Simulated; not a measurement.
Results of a calculation; reference values are marked as such.
Dispersion coefficients C6 (hartree bohr^6) between ground-configuration atoms and ions, from the Casimir-Polder integral (3/pi) of alpha_A(iw) alpha_B(iw). Code: a radial shooting solver on a logarithmic mesh with Libxc functionals. Model: scalar-relativistic Kohn-Sham, LDA (Slater exchange, Perdew-Wang correlation), spin-polarised, spherical densities, finite nucleus; open shells are filled with parallel spins first (spin-orbit coupling, left out, can overturn this in heavy ions); Fermi nuclear charge, rms radius of each element as measured or else 0.836 A^(1/3) + 0.57 fm. Response by self-consistent Sternheimer equations with the Hartree and adiabatic LDA kernel, the relativistic mass of each level held fixed and spin-orbit coupling left out. For heavy and open-shell atoms this level of theory can miss by tens of per cent.

C6,Nb,He,Hg+,Bk,Bh,Br,Lr
Nb,975.2,,,,,,
He,34.44,1.865,,,,,
Hg+,324.8,15.86,138.5,,,,
Bk,1329,45.74,434.7,1816,,,
Bh,774.1,32.67,295.2,1043,663.9,,
Br,384.0,17.65,156.0,513.6,342.0,179.8,
Lr,1553,50.73,488.1,2128,1189,579.2,2520

Static polarisabilities (bohr^3): Nb ([Kr] 4d4 5s1) 88.10, He ([He]) 1.658, Hg+ ([Xe] 4f14 5d10 6s1) 18.25, Bk ([Rn] 5f9 7s2) 123.8, Bh ([Rn] 5f14 6d5 7s2) 51.93, Br ([Ar] 3d10 4s2 4p5) 22.23, Lr ([Rn] 5f14 7s2 7p1) 169.4. The combination rule 2 Ca Cb / ((alpha_b/alpha_a) Ca + (alpha_a/alpha_b) Cb) gives 365.8 for Br-Nb, against 384.0 from the integral.

Run times: 7 timed runs behind this took 0.07 to 3.8 s of wall time each (median 2.4 s), on one thread (processor not recorded).
